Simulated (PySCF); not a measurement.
# Ds¹⁰⁸⁺: ionisation energy

Ds¹⁰⁸⁺ 1s2 (1S) → Ds¹⁰⁹⁺ 1s1 (2S), as a difference of total energies. Calculation: PySCF 2.14, in an even-tempered Gaussian basis (15 s from 480 bohr⁻², ratio 2.2; 7 p from 720 bohr⁻², ratio 2.4; 4 d from 2200 bohr⁻², ratio 2.4; 3 f from 3200 bohr⁻², ratio 2.4; 3 g from 4900 bohr⁻², ratio 2.4); scalar relativity by spin-free X2C-1e. Correlated levels: nothing frozen; virtual orbitals above 40 to 60 times the deepest correlated orbital energy dropped. The calculations carry no spin-orbit coupling.

| method | ionisation energy (eV) |
| --- | --- |
| UHF | 201859.3 |
| MP2 (all electrons) | 201863.4 |
| SCS-MP2 (all electrons) | 201864.3 |
| CCSD (all electrons) | 201863.4 |

Q: How much does correlation contribute at MP2 (all electrons)?

A: 201863.4 − (201859.3) = 4.1 eV, measured against UHF.

For this ion Breit and QED terms and the two-electron picture change, all absent here, outweigh the differences among the correlated methods.

With two correlated electrons CCSD is exact in that space.

For comparison: 201112 ± 15 eV (theoretical estimate listed by NIST; NIST Atomic Spectra Database, ionization energies).
